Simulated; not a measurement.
Pr V, configuration [Xe] 4f1. Calculated with a radial shooting solver on a logarithmic mesh with Libxc functionals: Dirac Kohn-Sham, PBE, spin-unpolarised, spherical densities, finite nucleus; open shells fill j = l - 1/2 first; Fermi nuclear charge, rms radius 4.8919 fm.

Radial electron density D(r) = 4 pi r^2 rho(r):

```
   r/bohr * D(r) (the largest magnitude, 102, reaches the edge; | marks zero)
0.0009833 | *
 0.001136 | *
 0.001301 |  *
 0.001502 |  *
 0.001735 |   *
 0.002004 |    *
 0.002314 |     *
 0.002652 |       *
 0.003062 |         *
 0.003536 |           *
 0.004084 |             *
 0.004717 |                *
 0.005447 |                   *
 0.006241 |                       *
 0.007208 |                           *
 0.008324 |                              *
 0.009613 |                                  *
   0.0111 |                                     *
  0.01272 |                                        *
  0.01469 |                                         *
  0.01696 |                                          *
  0.01959 |                                         *
  0.02263 |                                        *
  0.02592 |                                      *
  0.02994 |                                     *
  0.03457 |                                     *
  0.03993 |                                      *
  0.04611 |                                          *
  0.05283 |                                               *
  0.06102 |                                                   *
  0.07047 |                                                      *
  0.08138 |                                                      *
  0.09398 |                                                  *
   0.1085 |                                             *
   0.1244 |                                         *
   0.1436 |                                        *
   0.1659 |                                           *
   0.1915 |                                              *
   0.2212 |                                               *
   0.2534 |                                          *
   0.2927 |                                *
    0.338 |                       *
   0.3904 |                 *
   0.4508 |                 *
   0.5165 |                   *
   0.5965 |                    *
   0.6889 |                 *
   0.7956 |             *
   0.9189 |        *
    1.053 |      *
    1.216 |    *
    1.404 |    *
    1.622 |   *
    1.873 |  *
    2.163 |*
    2.478 |*
    2.862 *
    3.305 *
    3.817 *
    4.408 *
     5.05 *
```

D(r) has 4 maxima, at r = 0.0168, 0.0745, 0.209, 0.578 bohr, and minima at 0.0327, 0.138, 0.423 bohr, inside which lie 2.02, 11.21, 29.04 electrons.

Time and hardware: the calculation behind this took 0.3 s of wall time on one thread (processor not recorded).
